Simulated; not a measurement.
Values are calculated unless marked as measured or tabulated.
Coulomb parameter of the 5f shell of the fermium ion Fm3+ in the model configuration [Rn] 5f10 6d1, as a second difference U = [E(n + 0.25) + E(n - 0.25) - 2 E(n)] / (0.25)^2 with all orbitals relaxed. "Bare": the charge of the atom changes with n. "Screened": the 6d shell takes up the change at fixed total charge, which measures U(5f,5f) + U(6d,6d) - 2 U(5f,6d). Level of theory: Dirac Kohn-Sham, PBE, spin-unpolarised, spherical densities, finite nucleus; open shells are shared between the two j in proportion to 2j + 1; Fermi nuclear charge, rms radius 5.89 fm (estimated from 0.836 A^(1/3) + 0.57 fm) (a radial shooting solver on a logarithmic mesh with Libxc functionals). Estimate both.

Answer. U(bare) = 16.167 eV, U(screened by 6d) = 3.267 eV.

Time and hardware: 5 timed runs behind this took 0.28 s of wall time each, on one thread (processor not recorded).
